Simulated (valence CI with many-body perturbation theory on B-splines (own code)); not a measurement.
# E1 line list for Bh⁷⁶⁺

Level of theory: relativistic CI+MBPT: three valence electrons over a frozen Dirac-Fock core [Ar] 3d10, a basis of 11 s, 11 p, 9 d, 7 f, 5 g, 2 h, 1 i functions for each j, with the one-electron correlation potential Σ1, the two-electron term Σ2, the three-electron term Σ3, Breit, model QED; selected CI, second order for the rest (own B-spline code, finite nucleus).

The last digits are not significant, and no measured levels were compared; by estimate large intervals hold to a few tenths of a per cent, small ones and those within an open d or f shell to about a per cent.

Lines 201 to 250 of 281 in falling wavelength, among levels below 18602 × 10³ cm⁻¹, chosen from the strongest by gf and those to the six lowest levels. Wavelengths and rates use the calculated energies. Electric multipoles are in the length gauge, E1 and E2 with the static RPA response of the core. Weak lines are less certain than strong ones. Lines between different terms over intervals too small for the method are left out, as are lines whose strength nearly cancels. The highest levels of a list are the least certain.

Levels are named by their leading jj configuration (3d3/2^4 stands for four electrons in 3d with j = 3/2), which in mixed levels can hold well under half, so a name can repeat and another be missing. Letters in brackets count levels of one name in rising energy.

```csv
λ vac (nm),Upper,Lower,A (s⁻¹),S (a.u.) with core polarisation,S without
1.228,(4s 4p3/2 4d3/2) J=3/2 [a],(4s 4p1/2 4p3/2) J=5/2,3.18e+12,1.16e-02,1.22e-02
1.227,(4s 4p3/2 4d3/2) J=5/2 [a],(4s 4p1/2 4p3/2) J=5/2,1.44e+13,7.90e-02,8.27e-02
1.220,(4s 4p3/2 4d3/2) J=3/2 [b],(4s 4p1/2 4p3/2) J=1/2,1.18e+13,4.22e-02,4.42e-02
1.219,(4s 4p3/2 4d3/2) J=7/2,(4s 4p1/2 4p3/2) J=5/2,1.81e+13,1.30e-01,1.36e-01
1.218,(4s 4d3/2^2) J=1/2,(4s 4p1/2 4d3/2) J=3/2 [b],2.63e+13,4.69e-02,4.92e-02
1.217,(4s 4p3/2 4d3/2) J=3/2 [b],(4s 4p1/2 4p3/2) J=3/2 [b],1.32e+13,4.69e-02,4.91e-02
1.216,(4p1/2 4p3/2 4d3/2) J=3/2 [b],(4p1/2^2 4p3/2) J=3/2,2.76e+13,9.81e-02,1.03e-01
1.215,(4p1/2 4p3/2 4d3/2) J=5/2 [b],(4p1/2^2 4p3/2) J=3/2,1.67e+13,8.84e-02,9.27e-02
1.213,(4s 4p1/2 4d3/2) J=1/2,(4s 4p1/2^2) J=1/2,2.48e+13,4.37e-02,4.58e-02
1.213,(4s 4d3/2^2) J=3/2,(4s 4p1/2 4d3/2) J=5/2,1.52e+12,5.35e-03,5.61e-03
1.213,(4p1/2 4p3/2 4d3/2) J=1/2 [b],(4p1/2^2 4p3/2) J=3/2,2.12e+13,3.74e-02,3.92e-02
1.212,(4s 4d3/2^2) J=1/2,(4s 4p1/2 4d3/2) J=1/2,1.68e+13,2.95e-02,3.09e-02
1.210,(4s 4p3/2 4d3/2) J=3/2 [a],(4s 4p1/2 4p3/2) J=3/2 [a],1.63e+13,5.69e-02,5.97e-02
1.210,(4s^2 4d3/2) J=3/2,(4s^2 4p1/2) J=1/2,2.72e+13,9.52e-02,9.97e-02
1.210,(4s 4p3/2 4d3/2) J=1/2 [a],(4s 4p1/2 4p3/2) J=3/2 [a],1.71e+13,2.98e-02,3.13e-02
1.210,(4s 4p3/2 4d3/2) J=1/2 [b],(4s 4p1/2 4p3/2) J=1/2,2.06e+13,3.60e-02,3.77e-02
1.209,(4s 4p3/2 4d3/2) J=5/2 [b],(4s 4p1/2 4p3/2) J=3/2 [b],1.46e+13,7.65e-02,8.01e-02
1.209,(4s 4p3/2 4d3/2) J=5/2 [a],(4s 4p1/2 4p3/2) J=3/2 [a],8.52e+12,4.45e-02,4.67e-02
1.208,(4s 4p1/2 4d3/2) J=3/2 [b],(4s 4p1/2^2) J=1/2,3.08e+13,1.07e-01,1.12e-01
1.206,(4s 4p3/2 4d3/2) J=1/2 [b],(4s 4p1/2 4p3/2) J=3/2 [b],1.47e+12,2.54e-03,2.66e-03
1.200,(4s 4d3/2^2) J=5/2,(4s 4p1/2 4d3/2) J=5/2,1.94e+13,9.90e-02,1.04e-01
1.196,(4s 4d3/2^2) J=3/2,(4s 4p1/2 4d3/2) J=3/2 [a],1.93e+13,6.52e-02,6.84e-02
1.195,(4s 4p3/2 4d3/2) J=3/2 [b],(4s 4p1/2 4p3/2) J=5/2,6.73e+10,2.27e-04,2.38e-04
1.188,(4s 4p3/2 4d3/2) J=5/2 [b],(4s 4p1/2 4p3/2) J=5/2,8.70e+11,4.31e-03,4.51e-03
1.183,(4s 4d3/2^2) J=5/2,(4s 4p1/2 4d3/2) J=3/2 [a],8.36e+11,4.09e-03,4.29e-03
1.178,(4s 4p3/2 4d3/2) J=3/2 [b],(4s 4p1/2 4p3/2) J=3/2 [a],2.39e+11,7.72e-04,8.09e-04
1.171,(4s 4p3/2 4d3/2) J=5/2 [b],(4s 4p1/2 4p3/2) J=3/2 [a],5.63e+09,2.68e-05,2.84e-05
1.167,(4s 4p3/2 4d3/2) J=1/2 [b],(4s 4p1/2 4p3/2) J=3/2 [a],1.37e+09,2.16e-06,2.23e-06
1.098,(4s 4p3/2 4d5/2) J=5/2 [a],(4s 4p1/2 4p3/2) J=3/2 [b],7.12e+10,2.79e-04,2.92e-04
1.088,(4s 4p3/2 4d5/2) J=3/2 [a],(4s 4p1/2 4p3/2) J=3/2 [b],1.50e+11,3.81e-04,3.99e-04
1.080,(4s 4p3/2 4d5/2) J=5/2 [a],(4s 4p1/2 4p3/2) J=5/2,1.60e+11,5.97e-04,6.24e-04
1.073,(4s 4p3/2 4d5/2) J=7/2 [a],(4s 4p1/2 4p3/2) J=5/2,3.58e+11,1.74e-03,1.83e-03
1.071,(4s 4p3/2 4d5/2) J=1/2,(4s 4p1/2 4p3/2) J=3/2 [b],2.88e+11,3.49e-04,3.65e-04
1.070,(4s 4p3/2 4d5/2) J=3/2 [a],(4s 4p1/2 4p3/2) J=5/2,3.76e+09,9.10e-06,9.61e-06
1.068,(4s 4p1/2 4d5/2) J=3/2,(4s 4p1/2^2) J=1/2,6.82e+11,1.64e-03,1.72e-03
1.066,(4s 4p3/2 4d5/2) J=5/2 [a],(4s 4p1/2 4p3/2) J=3/2 [a],7.17e+08,2.57e-06,2.69e-06
1.065,(4s 4p3/2 4d5/2) J=3/2 [b],(4s 4p1/2 4p3/2) J=3/2 [b],3.16e+08,7.54e-07,8.03e-07
1.061,(4s 4p3/2 4d5/2) J=7/2 [b],(4s 4p1/2 4p3/2) J=5/2,6.78e+10,3.19e-04,3.34e-04
1.060,(4s 4p3/2 4d5/2) J=5/2 [b],(4s 4p1/2 4p3/2) J=3/2 [b],1.30e+11,4.57e-04,4.78e-04
1.056,(4s 4p3/2 4d5/2) J=3/2 [a],(4s 4p1/2 4p3/2) J=3/2 [a],9.31e+10,2.17e-04,2.27e-04
1.048,(4s 4p3/2 4d5/2) J=3/2 [b],(4s 4p1/2 4p3/2) J=5/2,9.19e+10,2.09e-04,2.17e-04
1.044,(4s 4p3/2 4d5/2) J=5/2 [b],(4s 4p1/2 4p3/2) J=5/2,7.83e+10,2.63e-04,2.76e-04
1.040,(4s 4p3/2 4d5/2) J=1/2,(4s 4p1/2 4p3/2) J=3/2 [a],4.32e+09,4.80e-06,5.08e-06
1.035,(4s 4p3/2 4d5/2) J=3/2 [b],(4s 4p1/2 4p3/2) J=3/2 [a],1.25e+10,2.74e-05,2.87e-05
1.030,(4s 4p3/2 4d5/2) J=5/2 [b],(4s 4p1/2 4p3/2) J=3/2 [a],5.93e+10,1.92e-04,2.01e-04
0.8944,(4p1/2 4p3/2 4d3/2) J=5/2 [a],(4s^2 4p3/2) J=3/2,4.24e+08,8.98e-07,9.47e-07
0.8917,(4p1/2 4p3/2 4d3/2) J=3/2 [a],(4s^2 4p3/2) J=3/2,4.06e+08,5.69e-07,6.01e-07
0.8913,(4p1/2 4p3/2 4d3/2) J=1/2 [a],(4s^2 4p3/2) J=3/2,2.98e+07,2.09e-08,2.21e-08
0.8827,(4p1/2^2 4d3/2) J=3/2,(4s^2 4p1/2) J=1/2,8.26e+09,1.12e-05,1.19e-05
0.8736,(4p1/2 4p3/2 4d3/2) J=3/2 [b],(4s^2 4p3/2) J=3/2,9.84e+09,1.30e-05,1.38e-05
```

Timing: the calculation behind this took 97 s (wall time) on one thread of Arm Neoverse V2. The host was shared, so the time is rough.
